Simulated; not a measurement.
Question: Neutral meitnerium, configuration [Rn] 5f13.5 6d9 7p0.5 (fractional occupations, a model configuration). Method: Dirac Kohn-Sham, PBE, spin-unpolarised, spherical densities, point nucleus; open shells fill j = l - 1/2 first; computed with a radial shooting solver on a logarithmic mesh with Libxc functionals. Some entries of the table are withheld. Estimate them.

orbital  occ.  eigenvalue (eV)  r(max) (bohr)  <1/r> (bohr^-1)
1s1/2       2        -178938.2       0.005604            178.2
2s1/2       2        -35877.63        0.03629            47.15
2p1/2       2        -34719.15        0.02420            46.77
2p3/2       4        -25381.77        0.03572            27.82
3s1/2       2        -9527.854         0.1042            16.53
3p1/2       2        -9014.358        0.09537            16.35
3p3/2       4        -6769.691         0.1178            11.29
3d3/2       4        -6039.031            (1)            11.20
3d5/2       6        -5644.480            (2)            10.41
4s1/2       2        -2674.199         0.2310            7.020
4p1/2       2        -2434.659         0.2260            6.875
4p3/2       4        -1802.321         0.2673            5.157
4d3/2       4        -1450.108         0.2534              (3)
4d5/2       6        -1345.624         0.2641              (4)
4f5/2       6        -882.6209         0.2169            4.492
4f7/2       8        -852.2466         0.2214            4.387
5s1/2       2              (5)         0.4625            3.221
5p1/2       2              (6)         0.4689            3.095
5p3/2       4              (7)         0.5475            2.431
5d3/2       4        -246.3717            (8)            2.224
5d5/2       6        -221.0537            (9)            2.109
6s1/2       2        -112.4598         0.9293            1.403
6p1/2       2         -77.4300         0.9849            1.279
5f5/2       6         -53.1028         0.6478            1.709
5f7/2     7.5         -48.1315         0.6609            1.664
6p3/2       4         -43.4519          1.186           0.9874
6d3/2       4          -6.9316          1.481           0.6890
6d5/2       5          -4.7449          1.584           0.6251
7p1/2     0.5          -2.4744          2.872           0.3412
7p3/2       0          -0.9050          4.137           0.2281

Answer: 
(1) 3d3/2 r(max) (bohr): 0.08924
(2) 3d5/2 r(max) (bohr): 0.09478
(3) 4d3/2 <1/r> (bohr^-1): 4.989
(4) 4d5/2 <1/r> (bohr^-1): 4.710
(5) 5s1/2 eigenvalue (eV): -670.9924
(6) 5p1/2 eigenvalue (eV): -567.7728
(7) 5p3/2 eigenvalue (eV): -390.9997
(8) 5d3/2 r(max) (bohr): 0.5688
(9) 5d5/2 r(max) (bohr): 0.5914

Cost: the run behind this took 0.27 s of wall time on one thread (processor not recorded).
